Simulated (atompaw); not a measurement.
**Logarithmic derivatives: Ni, PAW (atompaw)**

nickel (Ni), PAW, made with atompaw 4.2.0.5 (PBE, scalar-relativistic). Core [Ar], reference 3d9 4s1 4p0. Waves: 4s (bound): rc 2.30 bohr; 4s channel at 3.05 Ry: rc 2.30 bohr; 4p (bound, empty): rc 3.00 bohr; 4p channel at 2.95 Ry: rc 3.00 bohr; 3d (bound): rc 1.80 bohr; 3d channel at 0.25 Ry: rc 1.80 bohr. Local part: bessel scheme, radius 2.65 bohr. Core correction: smooth core density matched at 2.60 bohr. Augmentation charge: sinc compensation charge, radius 2.20 bohr; PAW radius 3.00 bohr; waves and projectors: custom rrkj vanderbiltortho.

The phase is arctan(r·u′/u) with u = r·R(r), unwrapped; energies in Ry, scanned from -2 to 5 Ry. A pole is an energy at which the radial function vanishes at the test radius. The pseudo phase is shifted by a multiple of π to meet the all-electron one at the reference energy, and phase errors are pseudo minus all-electron; the curves can meet again beyond the range given. Levels narrower than the energy grid can be missing from the lists of poles.

| channel | radius (bohr) | reference energy (Ry) | poles, all-electron | poles, pseudo | unbroken range about the reference energy with phases within 0.05 rad | phase error 1 Ry above the reference energy (rad) |
| --- | --- | --- | --- | --- | --- | --- |
| s | 3.02 | -0.33 | 0.59 | 0.59 | the whole range | +0.000 |
| p | 3.02 | -0.06 | 1.43 | 1.42 | below 3.8 | -0.002 |
| d | 3.02 | -0.34 | -0.28, 2.98 | -0.28, 3.06 | below 4.3 | +0.000 |

Phases in the d channel:

| E (Ry) | all-electron | pseudo |
| --- | --- | --- |
| -2.00 | 1.350 | 1.350 |
| -1.76 | 1.337 | 1.337 |
| -1.52 | 1.321 | 1.321 |
| -1.28 | 1.300 | 1.300 |
| -1.04 | 1.272 | 1.272 |
| -0.80 | 1.228 | 1.228 |
| -0.56 | 1.114 | 1.114 |
| -0.32 | -1.370 | -1.370 |
| -0.08 | -1.836 | -1.836 |
| 0.16 | -1.942 | -1.942 |
| 0.40 | -2.049 | -2.049 |
| 0.64 | -2.211 | -2.210 |
| 0.88 | -2.509 | -2.507 |
| 1.12 | -3.091 | -3.085 |
| 1.36 | -3.788 | -3.779 |
| 1.60 | -4.194 | -4.186 |
| 1.84 | -4.397 | -4.390 |
| 2.08 | -4.513 | -4.506 |
| 2.32 | -4.588 | -4.581 |
| 2.56 | -4.642 | -4.635 |
| 2.80 | -4.685 | -4.676 |
| 3.04 | -4.721 | -4.710 |
| 3.28 | -4.753 | -4.740 |
| 3.52 | -4.785 | -4.768 |
| 3.76 | -4.817 | -4.796 |
| 4.00 | -4.854 | -4.825 |
| 4.24 | -4.899 | -4.857 |
| 4.48 | -4.959 | -4.894 |
| 4.72 | -5.048 | -4.942 |
| 4.96 | -5.205 | -5.007 |

Run time: the atompaw run behind this took 7.3 s on one thread (processor not recorded).
